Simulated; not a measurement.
Ionisation ladder of calcium, from Ca3+ to Ca9+. Each ion is in the ground configuration listed by NIST, and IE = E(next ion) - E(this ion). Calculated with a radial shooting solver on a logarithmic mesh with Libxc functionals: scalar-relativistic Kohn-Sham, PBEsol, spin-polarised, spherical densities, finite nucleus; open shells are filled with parallel spins first; Fermi nuclear charge, rms radius 3.4776 fm.

| species | configuration | E (hartree) | IE, Delta-SCF (eV) | -e(HOMO) (eV) | HOMO | <r> HOMO (bohr) | IE, NIST (eV) | kind | error (eV) |
|---|---|---|---|---|---|---|---|---|---|
| Ca3+ | [Ne] 3s2 3p5 | -676.93776 | 67.136 | 58.865 | 3p down | 1.21 | 67.273 | semi-emp. | -0.138 |
| Ca4+ | [Ne] 3s2 3p4 | -674.47057 | 84.017 | 75.523 | 3p down | 1.17 | 84.3 | semi-emp. | -0.323 |
| Ca5+ | [Ne] 3s2 3p3 | -671.38302 | 107.80 | 98.211 | 3p up | 1.11 | 108.8 | semi-emp. | -1.0 |
| Ca6+ | [Ne] 3s2 3p2 | -667.42149 | 127.40 | 117.52 | 3p up | 1.08 | 127.2 | semi-emp. | +0.2 |
| Ca7+ | [Ne] 3s2 3p1 | -662.73977 | 147.33 | 137.36 | 3p up | 1.05 | 147.2 | exp. | +0.1 |
| Ca8+ | [Ne] 3s2 | -657.32538 | 188.15 | 178.57 | 3s | 0.999 | 188.5 | semi-emp. | -0.4 |
| Ca9+ | [Ne] 3s1 | -650.41101 | 211.94 | 202.18 | 3s up | 0.976 | 211.28 | semi-emp. | +0.7 |

Reference values: NIST Atomic Spectra Database (exp. = measured, semi-emp. = semi-empirical, theory = theoretical value adopted there). Errors are taken from the NIST values before rounding. The ionisation energy per charge of the ion left behind rises most, in proportion, at Ca8+ ([Ne] 3s2), from 18.417 to 20.906 eV. Against the entries that are not theoretical the mean signed error is -0.2 % and the largest -0.9 %. Open shells are spherical and high-spin; term and fine-structure splittings are not resolved.

Run times: 8 timed runs behind this took 0.06 to 3.1 s of wall time each (median 0.09 s), on one thread (processor not recorded).
